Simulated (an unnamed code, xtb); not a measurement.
## Ranking isomers of C2H12Si3

9 gas-phase structures of C2H12Si3, found in a search over its isomers (lower ones may exist). Each was relaxed with GFN2-xTB; where two conformers were screened, the lower at r2SCAN-D4/def2-SVP is listed:

A. `C[SiH2]C[SiH2][SiH3]`, a singlet
B. `C[SiH2]C([SiH3])[SiH3]`, a singlet
C. `[SiH3]CC[SiH2][SiH3]`, a singlet
D. `CC([SiH3])([SiH3])[SiH3]`, a singlet
E. `[SiH3]C[SiH2]C[SiH3]`, a singlet
F. `[SiH3]CC([SiH3])[SiH3]`, a singlet
G. `C[C@@H]([SiH3])[SiH2][SiH3]`, a singlet
H. `C[Si@H]([SiH3])C[SiH3]`, a singlet
I. `C[SiH2][SiH2]C[SiH3]`, a singlet

Question: Which do you expect lowest at r2SCAN-D4/def2-SVP, and how would the others follow?

Answer: Calculated order at r2SCAN-D4/def2-SVP: B (0.0), E (1.6), A (1.8), H (2.3), I (2.9), D (13.5), G (14.5), C (16.7), F (18.7) kcal/mol. Less than 1 kcal/mol parts E and A; A and H; H and I; D and G, so the order within those pairs means little.

Energies above the lowest of each column, in kcal/mol; the last columns are at B3LYP/6-31G* geometries and were run for some of them only (a dash: not run or not comparable):

```
structure  GFN2-xTB  HF/STO-3G  r2SCAN-D4/def2-SVP  B3LYP/6-31G*  CCSD(T)/def2-SVP + ΔMP2/def2-TZVPP
        B       2.2        5.4                 0.0           1.3                                 0.0
        E       1.3        3.7                 1.6           2.0                                   –
        A       8.0        0.0                 1.8           0.0                                 3.3
        H       8.1        0.5                 2.3           0.7                                 3.7
        I       8.3        0.9                 2.9             –                                   –
        D       0.5       20.5                13.5             –                                   –
        G       5.4       13.3                14.5             –                                   –
        C       4.6       11.6                16.7             –                                   –
        F       0.0       19.6                18.7             –                                   –
```

CCSD(T)/def2-SVP + ΔMP2/def2-TZVPP puts B lowest of those it was run on; GFN2-xTB picks F, HF/STO-3G picks A, B3LYP/6-31G* picks A. Flexible structures stand in one conformer each, not always the lowest. Frequencies (B3LYP/6-31G*) were run for A, B, H alone. ΔMP2 is the change of the MP2 energy from the smaller to the larger basis.

Over these structures GFN2-xTB departs from r2SCAN-D4/def2-SVP by 8.4 kcal/mol on average once a common shift is removed. The r2SCAN-D4/def2-SVP energy: about 2.1 s on a shared host (unnamed code, xtb 6.7.1 (Pople sets with spherical d functions)).

Hardware used for the timed runs behind this: 2 threads of Intel Xeon Platinum 8488C (Sapphire Rapids). The machines were shared, and the unnamed code was a development build.
